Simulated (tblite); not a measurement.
Compound: C₆H₁₀F₃P.
Cartesian coordinates in Å at the GFN2-xTB level; atoms count from 1:
```
atom  x, y, z in Å
C1     2.9594    0.1414    0.0460
C2     1.6181   -0.2779    0.6342
P3     0.2888    0.9392    0.1576
C4    -0.2422    0.1744   -1.4767
C5    -1.2271   -0.7912   -0.7995
C6    -1.1897   -0.1651    0.6051
C7    -2.3901    0.6932    0.8887
F8    -3.5379   -0.0100    0.9491
F9    -2.5788    1.6350   -0.0493
F10   -2.2849    1.3402    2.0606
H11    2.9134    0.1658   -1.0410
H12    3.2350    1.1343    0.3944
H13    3.7416   -0.5553    0.3403
H14    1.3487   -1.2834    0.3032
H15    1.6759   -0.2776    1.7262
H16    0.5553   -0.2955   -2.0495
H17   -0.7411    0.9106   -2.1057
H18   -0.8615   -1.8166   -0.7838
H19   -2.2230   -0.7951   -1.2444
H20   -1.0649   -0.8557    1.4414
```

All values are computed: GFN2-xTB (tblite) harmonic vibrations without scaling, gas phase. Errors from tens to a few hundred cm⁻¹ against measured bands are possible. One conformer, not necessarily the lowest.

Harmonic wavenumbers (cm⁻¹): 45.3, 65.0, 84.1, 110.4, 153.0, 186.3, 213.0, 260.7, 278.3, 324.4, 365.0, 469.5, 495.0, 572.8, 601.8, 675.4, 721.5, 734.1, 764.7, 779.6, 831.7, 915.1, 986.7, 1003.3, 1010.5, 1021.0, 1033.0, 1050.4, 1071.9, 1099.0, 1114.2, 1163.4, 1189.9, 1200.9, 1221.2, 1247.7, 1275.5, 1279.1, 1411.6, 1433.6, 1443.4, 1484.2, 1496.2, 1498.0, 2949.1, 2955.7, 2963.8, 2984.1, 2995.2, 3003.6, 3010.9, 3025.0, 3029.1, 3038.4.

A = 2291, B = 689.7, C = 637.0 MHz; mass 170.047 u (most abundant isotopes); point group C1, symmetry number 1.

Task: What is the zero-point energy?

Result: ½Σν̃ = 33168 cm⁻¹ = 396.78 kJ/mol.

Task: Entropy at 350 K, 1 bar (ideal gas, RRHO, classical rotation)?

Result: Translation 176.24, rotation 128.13, vibration 167.16: S = 471.5 J/(mol K).

Task: And Cp and H(350 K) − H(0)?

Result: Cp = 202.16 J/(mol K), of which vibrations give 168.90 (their classical limit is 54 R = 449.0); H(350 K) − H(0) = 41.83 kJ/mol without the zero-point energy, 30.19 from vibrations.

Task: Blend soft modes into free rotors: weight 1/[1 + (100 cm⁻¹/ν̃)⁴] for the oscillator and the rest for a rotor with moment μB/(μ + B), μ = h/(8π²ν), B = 10⁻⁴⁴ kg m². What vibrational entropy results?

Result: 152.94 J/(mol K) in place of 167.16, which changes −T·S at 350 K by +4.98 kJ/mol.

Task: How do the functions run with temperature in this model?

Result: 
```tsv
T (K)	S (J/(mol K))	Cp (J/(mol K))	H − H(0) (kJ/mol)	G − H(0) (kJ/mol)	ln q(vib)
100	306.2	87.1	5.91	-24.70	2.11
200	380.2	131.2	16.84	-59.19	5.23
300	442.2	178.6	32.31	-100.36	8.24
500	554.3	262.8	76.92	-200.24	14.13
800	696.3	339.7	168.44	-388.60	22.51
1000	775.8	371.8	239.78	-535.98	27.66
```

q(vib) and H(0) count from the zero-point level.

Task: Which modes carry the vibrational entropy at 350 K?

Result: 45.3 cm⁻¹: 22.30; 65.0 cm⁻¹: 19.31; 84.1 cm⁻¹: 17.19; 110.4 cm⁻¹: 14.95; 153.0 cm⁻¹: 12.31; 186.3 cm⁻¹: 10.73 J/(mol K); the other 48 give 70.36 together.

Hindered rotation and anharmonicity are outside this model. Other conformers, if any are populated, would add a mixing term that is left out. The structure is chiral; the term R ln 2 for an equal mix with its mirror image is left out.
